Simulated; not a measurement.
Values are calculated unless marked as measured or tabulated.
Effect of the nuclear size on the protactinium ion Pa+, [Rn] 5f2 7s2. Code: a radial shooting solver on a logarithmic mesh with Libxc functionals. Model: Dirac Kohn-Sham, LDA (Slater exchange, Perdew-Wang correlation), spin-unpolarised, spherical densities, finite nucleus; open shells are shared between the two j in proportion to 2j + 1; Fermi nuclear charge, rms radius 5.6995 fm. The rms radius is varied about that value; shifts are against it.

[
 {"rms radius (fm)": "4.7648", "total energy shift (eV)": "-98.5", "density at nucleus (e/bohr^3)": "6.29e+06", "1s1/2 shift (meV)": "-38300", "2s1/2 shift (meV)": "-6380", "6s1/2 shift (meV)": "-17.7", "6p1/2 shift (meV)": "1.49", "7s1/2 shift (meV)": "-1.84", "5f7/2 shift (meV)": "3.54", "7p1/2 (empty) shift (meV)": "0.776"},
 {"rms radius (fm)": "5.2093", "total energy shift (eV)": "-52.6", "density at nucleus (e/bohr^3)": "5.988e+06", "1s1/2 shift (meV)": "-20500", "2s1/2 shift (meV)": "-3410", "6s1/2 shift (meV)": "-9.48", "6p1/2 shift (meV)": "0.794", "7s1/2 shift (meV)": "-0.986", "5f7/2 shift (meV)": "1.89", "7p1/2 (empty) shift (meV)": "0.415"},
 {"rms radius (fm)": "5.6995", "total energy shift (eV)": "0", "density at nucleus (e/bohr^3)": "5.698e+06", "1s1/2 shift (meV)": "0.000", "2s1/2 shift (meV)": "0.000", "6s1/2 shift (meV)": "0.000", "6p1/2 shift (meV)": "0.000", "7s1/2 shift (meV)": "0.000", "5f7/2 shift (meV)": "0.000", "7p1/2 (empty) shift (meV)": "0.000"},
 {"rms radius (fm)": "5.899", "total energy shift (eV)": "22.0", "density at nucleus (e/bohr^3)": "5.591e+06", "1s1/2 shift (meV)": "8560", "2s1/2 shift (meV)": "1430", "6s1/2 shift (meV)": "3.96", "6p1/2 shift (meV)": "-0.331", "7s1/2 shift (meV)": "0.412", "5f7/2 shift (meV)": "-0.792", "7p1/2 (empty) shift (meV)": "-0.173"},
 {"rms radius (fm)": "6.9249", "total energy shift (eV)": "141", "density at nucleus (e/bohr^3)": "5.117e+06", "1s1/2 shift (meV)": "54600", "2s1/2 shift (meV)": "9090", "6s1/2 shift (meV)": "25.3", "6p1/2 shift (meV)": "-2.11", "7s1/2 shift (meV)": "2.63", "5f7/2 shift (meV)": "-5.05", "7p1/2 (empty) shift (meV)": "-1.11"}
]

Slopes of the eigenvalues against <r^2> in GHz/fm^2, as finite differences over the two radii next to the reference (eigenvalue slopes, not the field-shift constants of lines): 1s1/2 916000, 2s1/2 153000, 6s1/2 424, 6p1/2 -35.5, 7s1/2 44.1, 5f7/2 -84.7, 7p1/2 (empty) -18.6.

Time and hardware: 5 timed runs behind this took 0.2 s of wall time each, on one thread (processor not recorded).
